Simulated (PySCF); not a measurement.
Molecule: SMILES FC(F)(F)CC[NH][GeH3], C3H8F3GeN.

Bonds (- single, = double, # triple, : aromatic): F1-C2, C2-F3, C2-F4, C2-C5, C5-C6, C6-N7, N7-Ge8. C5 carries H9, H10; C6 carries H11, H12; N7 carries H13; Ge8 carries H14, H15, H16.

Frames of a GFN2-xTB Langevin trajectory at 600 K; GIAO PBE0/pcSseg-1 shieldings in PySCF, gas phase, non-relativistic; equivalent atoms averaged within each frame.

Shifts are taken against calculated references (same method and geometry level): 19F (σ = 170.95 ppm) vs CFCl3; 13C (σ = 186.93 ppm), 1H (σ = 31.72 ppm) against TMS; 15N (σ = 267.73 ppm) against NH3; 73Ge (σ = 1330.96 ppm) vs GeMe4. The references are static minima.

How do the shifts (ppm) fluctuate along the trajectory?

Results:


```
         time (fs)  F1/F3/F4     C2    C5    C6    N7   Ge8  H14/H15/H16  H9/H10  H11/H12    H13
optimised geometry     -83.0  137.1  43.7  44.6  18.1  -136         4.38    2.27     3.14   0.24
               250     -94.1  131.3  57.0  46.8  27.5  -140         5.05    3.13     2.54   0.80
               425     -69.6  143.3  64.3  46.1  15.5  -147         4.40    3.83     3.22  -0.34
               625     -74.9  130.6  49.4  56.5  33.7  -146         5.02    2.89     3.56   1.16
               800     -53.3  146.0  40.5  52.5  35.5  -110         4.85    1.14     3.14   1.53
              1000     -78.3  136.6  49.5  44.6  35.7  -115         5.25    3.11     3.84   1.91
    mean of frames     -74.0  137.6  52.2  49.3  29.6  -132         4.92    2.82     3.26   1.01
standard deviation      14.7    6.9   9.0   5.0   8.6    18         0.32    1.00     0.49   0.86
```

5 frames give an uncertainty of the mean of about the standard deviation over 2.2 at best, since frames this close in time may not be independent; classical motion lacks zero-point vibration, and the reference would need the same averaging.

Run times: 6 timed runs behind this (PBE0/pcSseg-1 NMR shielding; inputs of 16 atoms) took 31 to 62 s of wall time each (median 51 s), on one thread of Arm Neoverse N1 or Arm Neoverse V2. The hosts were shared with other jobs.
